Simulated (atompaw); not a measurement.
What one change does to a pseudopotential (At, PAW (atompaw))

atompaw 4.2.0.5 input, output lines left out:

```
At 85
GGA-PBE scalarrelativistic loggrid 2001 logderivrange -3 5 201
6 6 5 4 0 0
6 1 5
0 0 0
c
c
c
c
c
v
c
c
c
c
v
c
c
c
c
2
2.60 2.20 2.50 1.75
y
2.05
n
y
2.25
n
y
-0.05
y
1.15
n
custom polynom gramschmidtortho besselshape
bessel
1.50
1.50
2.60
2.60
1.95
1.95
```

All-electron outer shells of the reference configuration (PBE, scalar-relativistic, ld1.x):

| shell | level (eV) | outermost node (bohr) | outermost maximum (bohr) |
| --- | --- | --- | --- |
| 5p | -116.83 | 0.46 | 0.82 |
| 5d | -39.62 | 0.49 | 0.97 |
| 6s | -19.37 | 0.93 | 1.70 |
| 6p | -6.67 | 1.07 | 2.19 |

Change: local potential bessel scheme, radius 2.34 bohr.

Cutoffs: the cutoffs (Ry, on a coarse ladder) from which the occupation-weighted sum of valence levels, in a spherical-Bessel basis at the reference potential, stays within 10 and 1 mRy of its value at 400 Ry; they do not see the model core or the augmentation charge, which bear on the density cutoff.

Q: What does the change do?

A: The potential gets neither clearly harder nor softer (25 Ry and 50 Ry → 25 Ry and 50 Ry); both files keep a bound ghost (d, s).

```csv
quantity,base,changed
"cutoff, loose",25 Ry,25 Ry
"cutoff, tight",50 Ry,50 Ry
bound ghosts,"d, s","s, d"
s: phases at 2.61 bohr within 0.05 rad from the reference energy up to (Ry; the scan ends near 5),to the end of the scan,to the end of the scan
p: phases at 2.61 bohr within 0.05 rad from the reference energy up to (Ry; the scan ends near 5),3.9,4.6
d: phases at 2.61 bohr within 0.05 rad from the reference energy up to (Ry; the scan ends near 5),to the end of the scan,to the end of the scan
lowest overlap eigenvalue by channel,"s 0.95, p 0.47, d 0.91","s 0.94, p 0.42, d 0.91"
```

 A true bound ghost makes a file unfit for plane-wave use even where its test errors are small: the radial tests pick states by their node count and pass the ghost by. The cutoffs see the waves, projectors and local potential, not the compensation charge or the core.

Two timed runs behind this needed 13 s of wall time each, on one thread (processor not recorded).
